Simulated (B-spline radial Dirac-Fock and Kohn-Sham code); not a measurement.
Compton profile of Cm⁴⁸⁺

System: curium as Cm⁴⁸⁺, configuration [Kr] 4d10 4f2.

The computed values come from a radial B-spline solver: the impulse approximation on configuration-average Dirac-Fock orbitals. pz is in atomic units of momentum; subshell profiles are per electron, for a selection of subshells; open shells are spread over both j values by their weights.

```
 pz   J total   J 2s1/2   J 2p3/2   J 3d5/2   J 4f7/2
  0     1.850    0.0250    0.0145    0.0236    0.0374
0.6     1.845    0.0250    0.0145    0.0236    0.0374
0.8     1.842    0.0249    0.0145    0.0236    0.0374
  1     1.837    0.0249    0.0145    0.0236    0.0374
1.2     1.832    0.0249    0.0145    0.0236    0.0374
1.4     1.825    0.0249    0.0145    0.0236    0.0374
1.6     1.817    0.0248    0.0145    0.0236    0.0374
1.8     1.809    0.0248    0.0145    0.0236    0.0374
  2     1.799    0.0247    0.0145    0.0236    0.0374
2.5     1.769    0.0246    0.0145    0.0236    0.0374
  3     1.733    0.0244    0.0145    0.0236    0.0374
  4     1.638    0.0240    0.0145    0.0235    0.0373
  5     1.517    0.0234    0.0145    0.0235    0.0371
  7     1.228    0.0220    0.0144    0.0233    0.0352
 10    0.8296    0.0193    0.0142    0.0222    0.0275
 15    0.4746    0.0141    0.0133    0.0176    0.0115
 20    0.3037   0.00923    0.0118    0.0114   0.00363
 30    0.1335   0.00312   0.00774   0.00339  0.000328
 40   0.06551   0.00103   0.00432  0.000881  3.70e-05
 60   0.02171  0.000589   0.00114  7.19e-05  1.02e-06
100  0.005272  0.000364  9.66e-05  1.50e-06    < 1e-6
```

J(0) = 1.850. The 4d5/2 subshell gives the largest part, 16 %.

Mean momentum ⟨p⟩ by subshell (a.u.): 1s1/2 121, 2s1/2 43.0, 2p1/2 55.5, 2p3/2 43.5, 3s1/2 21.3, 3p1/2 25.3, 3p3/2 21.8, 3d3/2 26.1, 3d5/2 25.0, 4s1/2 12.4, 4p1/2 13.9, 4p3/2 12.6, 4d3/2 14.2, 4d5/2 13.8, 4f5/2 15.5, 4f7/2 15.3.
